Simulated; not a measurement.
Basis sets compared for trans-Ni(NCS)2(en)2 (C6H16N6NiS2). Total charge 0; triplet. Geometry PBE-D4/def2-SVP. The program on 2 threads of AMD EPYC 7R13 on a shared host and a share (18 GiB) of an NVIDIA H100 80GB HBM3; times are rough, and most runs start from earlier orbitals.

```xyz
31

C    -0.508   -2.078    1.856
C     0.806    2.454   -1.159
C     2.385   -0.616   -1.651
C     2.795   -0.655   -0.181
C    -2.403    1.147    1.087
C    -2.943   -0.082    0.359
N    -0.035   -1.985    0.751
N    -0.160    1.736   -1.208
N     0.963   -0.982   -1.766
N     1.921    0.248    0.585
N    -1.017    0.884    1.508
N    -2.061   -0.395   -0.779
Ni   -0.060   -0.075   -0.138
S    -1.179   -2.084    3.339
S     2.170    3.334   -1.027
H     0.825   -1.990   -1.602
H     0.595   -0.742   -2.694
H     3.054   -1.276   -2.248
H     2.508    0.419   -2.035
H     2.653   -1.680    0.220
H     3.873   -0.396   -0.088
H     2.199    1.235    0.420
H     1.997    0.056    1.591
H    -1.011    0.254    2.335
H    -0.548    1.760    1.768
H    -3.074    1.400    1.938
H    -2.385    2.014    0.395
H    -2.932   -0.949    1.053
H    -4.000    0.092    0.055
H    -2.180    0.289   -1.540
H    -2.251   -1.335   -1.144
```

Single mean-field runs in def2-TZVP are fitted with def2-universal-jkfit.

Binding counts from free atoms (C triplet, N quartet, Ni triplet, S triplet, H doublet) in the same basis, without a counterpoise term.

```
           level  functions  energy (Eh)  HOMO (eV)  LUMO (eV)  binding per atom (eV)  wall time
 PBE-D4/def2-SVP        315   -2869.5412      -4.16      -2.51                   4.27        8 s
PBE0-D4/def2-SVP        315   -2869.6491      -5.80      -0.76                   4.15       13 s
```

Estimate the rows for PBE-D4/def2-TZVP (with forces), PBE0-D4/def2-TZVP.


| level | functions | energy (Eh) | HOMO (eV) | LUMO (eV) | binding per atom (eV) | wall time |
| --- | --- | --- | --- | --- | --- | --- |
| PBE-D4/def2-TZVP (with forces) | 587 | -2870.6564 | -4.44 | -2.87 | 4.19 | 9.5 s |
| PBE0-D4/def2-TZVP | 587 | -2870.7450 | -5.99 | -1.07 | 4.08 | 11 s |
